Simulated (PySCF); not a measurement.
# U²⁺: ionisation energy

U²⁺ [Rn] 5f4 (high-spin determinant) → U³⁺ [Rn] 5f3 (high-spin determinant), as a difference of total energies. Calculation: PySCF 2.14, in cc-pVDZ-X2C (9s8p6d4f1g, 100 functions); scalar relativity by spin-free X2C-1e. Correlated levels: valence: [Xe] 4f14 5d10 frozen. The calculations carry no spin-orbit coupling.

```csv
method,ionisation energy (eV)
UHF,17.136
MP2 (valence),18.649
SCS-MP2 (valence),18.224
CCSD (valence),18.481
CCSD(T) (valence),18.576
```

Q: How much does correlation contribute at CCSD(T) (valence)?

A: 18.576 − (17.136) = 1.440 eV, measured against UHF.

A first-order spin-orbit estimate (lowest level to lowest level, LS coupling) adds -0.093 eV.

Errors of the correlated levels include the incompleteness of this basis and the frozen core.

One determinant can mix LS terms or lose the atom's symmetry, so its energy needn't be that of a pure term.

For comparison: 19.8 ± 0.3 eV (measured; NIST Atomic Spectra Database, ionization energies).
